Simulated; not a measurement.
The numbers below are computed, except where a source is named.
Pb II, 81 electrons, occupied as [Hg] 6p(up 1, down 0). Level of theory: scalar-relativistic Kohn-Sham, PBEsol, spin-polarised, spherical densities, point nucleus (a radial shooting solver on a logarithmic mesh with Libxc functionals).

Local quantities along the radius. ELF = 1/(1 + alpha^2) is the electron localisation function; alpha = (tau - tau_W)/tau_unif compares the Pauli kinetic energy density with that of the uniform gas (summed over spins); r v_xc is r times the local exchange-correlation potential of spin up (hartree bohr); -r V(r) is the screened charge that the Kohn-Sham potential of spin up presents (atomic units); s = |grad rho|/(2 (3 pi^2)^(1/3) rho^(4/3)) is the reduced gradient. tau is taken from the large components.

| r (bohr) | ELF | alpha | r v_xc | -r V(r) | s |
|---|---|---|---|---|---|
| 0.0008313 | 1.000 | 0.02124 | -0.1164 | 81.59 | 1.013 |
| 0.001136 | 0.999 | 0.02314 | -0.1366 | 81.42 | 0.8601 |
| 0.001539 | 0.999 | 0.02605 | -0.1634 | 81.19 | 0.7532 |
| 0.002103 | 0.999 | 0.03081 | -0.1989 | 80.88 | 0.6779 |
| 0.00285 | 0.999 | 0.03845 | -0.2415 | 80.47 | 0.6328 |
| 0.003862 | 0.997 | 0.05163 | -0.2914 | 79.93 | 0.6123 |
| 0.005276 | 0.994 | 0.07706 | -0.3484 | 79.18 | 0.6159 |
| 0.00715 | 0.984 | 0.1283 | -0.4052 | 78.22 | 0.6432 |
| 0.009769 | 0.941 | 0.2495 | -0.4577 | 76.94 | 0.6917 |
| 0.01324 | 0.777 | 0.5363 | -0.4959 | 75.33 | 0.7329 |
| 0.01809 | 0.448 | 1.111 | -0.5229 | 73.22 | 0.6731 |
| 0.02451 | 0.339 | 1.398 | -0.5712 | 70.65 | 0.4397 |
| 0.03322 | 0.541 | 0.9213 | -0.6949 | 67.50 | 0.2825 |
| 0.04539 | 0.736 | 0.5981 | -0.8334 | 63.55 | 0.3429 |
| 0.06151 | 0.636 | 0.7558 | -0.8964 | 58.95 | 0.4648 |
| 0.08403 | 0.356 | 1.345 | -0.9095 | 53.43 | 0.3838 |
| 0.1139 | 0.530 | 0.9424 | -1.073 | 47.43 | 0.2076 |
| 0.1543 | 0.712 | 0.6364 | -1.222 | 40.89 | 0.3553 |
| 0.2109 | 0.377 | 1.286 | -1.146 | 33.81 | 0.4748 |
| 0.2858 | 0.433 | 1.143 | -1.266 | 26.89 | 0.1592 |
| 0.3904 | 0.718 | 0.6270 | -1.473 | 20.14 | 0.3133 |
| 0.5291 | 0.493 | 1.014 | -1.337 | 14.58 | 0.5608 |
| 0.7171 | 0.349 | 1.366 | -1.202 | 10.21 | 0.4225 |
| 0.9796 | 0.651 | 0.7322 | -1.272 | 6.815 | 0.4288 |
| 1.328 | 0.557 | 0.8924 | -1.175 | 4.439 | 0.6576 |
| 1.814 | 0.383 | 1.270 | -1.007 | 2.968 | 0.8621 |
| 2.458 | 0.402 | 1.221 | -0.8879 | 2.227 | 1.125 |
| 3.358 | 0.412 | 1.195 | -0.7130 | 1.796 | 1.807 |
| 4.551 | 0.192 | 2.049 | -0.4617 | 1.475 | 3.491 |
| 6.168 | 0.025 | 6.220 | -0.3506 | 1.352 | 8.438 |
| 8.427 | 0.001 | 39.47 | -0.1664 | 1.166 | 30.47 |

On this mesh the ELF has minima near r = 0.025, 0.084, 0.25, 0.62, 2.1 bohr, which separate the shells, and maxima near 0.045 (0.74), 0.15 (0.71), 0.39 (0.72), 0.98 (0.65), 2.9 (0.43).

Timing: the run behind this took 0.56 s of wall time on one thread of Intel Xeon Platinum 8259CL. The host was shared with other jobs, which can slow a run.
